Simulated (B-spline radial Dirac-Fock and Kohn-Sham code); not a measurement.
## Auger decay of the M4 hole in Rn⁷⁺

System: radon as Rn⁷⁺, [Xe] 4f14 5d10 6s1.

Method: a relativistic independent-particle model: LDA orbitals of the hole state, radiative multipoles to third order, Auger rates from the Coulomb interaction with a continuum orbital, Dirac-Fock energies. Computed with a radial B-spline solver. Kinetic energies are configuration averages from the vacuum level; the two-hole energies are estimated from single-hole states.

```tsv
transition	kinetic energy (eV)	width (meV)	share (%)
M4-N1N4	1214.8	95.0	3.4
M4-N2N4	1362.3	85.3	3.0
M4-N3N4	1516.3	168	6.0
M4-N1N6	1548.9	48.7	1.7
M4-N2N6	1693.7	33.5	1.2
M4-N4N4	1748.6	155	5.5
M4-N4N5	1777.5	306	10.9
M4-N4N6	2086.3	184	6.5
M4-N4N7	2090.0	219	7.8
M4-N5N6	2112.9	212	7.6
M4-N4O3	2200.1	34.9	1.2
M4-N4O4	2284.2	43.1	1.5
M4-N4O5	2288.7	49.3	1.8
M4-N5O4	2313.0	34.9	1.2
M4-N6N6	2419.0	207	7.4
M4-N6N7	2424.9	596	21.2
```

The listed channels hold 88 % of the non-radiative rate. Summed by principal shells, of 2.81 eV in all: MNN 86.4 %, MNO 12.7 %, MOO 0.6 %.
